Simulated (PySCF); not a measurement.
## MTe for M along the sixth-period p block

PBE with double-zeta basis sets in PySCF, for the lowest determinant that a PBE0 search found; no spin–orbit coupling. De refers to high-spin ground-configuration atoms. A positive dipole means M(−)Te(+).

| M | basis | state (unpaired electrons) | Re (Å) | ωe (cm⁻¹) | De (eV) | μ (D) |
| --- | --- | --- | --- | --- | --- | --- |
| Tl | def2-SVP | doublet (π ↑) | 2.948 | 133 | 2.72 | -3.23 |
| Bi | def2-SVP | doublet (π ↑) | 2.660 | 214 | 2.88 | -1.81 |
| At | def2-SVP | doublet (π ↑) | 2.787 | 181 | 2.22 | -0.39 |

The shortest bond is that of BiTe (2.660 Å), the longest that of TlTe (2.948 Å).

Spin–orbit coupling is left out, which matters for elements this heavy, above all for dissociation energies. Counting both spins, an empty level lies below a filled one in some of these solutions, because spin and occupation are held. States were picked by a PBE0 search and need not be the measured ground states.
